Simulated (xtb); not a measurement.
The xtb input:
```
$ xtb mol.xyz --gfn 2 --uhf 1 --opt vtight --json

# file mol.xyz
6

C     -0.52042778    -1.20169983     0.04208137
C      0.24602136    -0.11435371     0.01145773
C     -0.34271687     1.19961128     0.01228279
H     -0.01396053    -2.13225690     0.00050464
H      1.34103115    -0.09412506    -0.01086343
N     -0.79307159     2.28545225    -0.00259322
```

What does this run give for the dipole moment, total energy at the end of the optimisation?


The dipole moment comes out as 3.81 D and the total energy at the end of the optimisation is -10.180174 Ha.
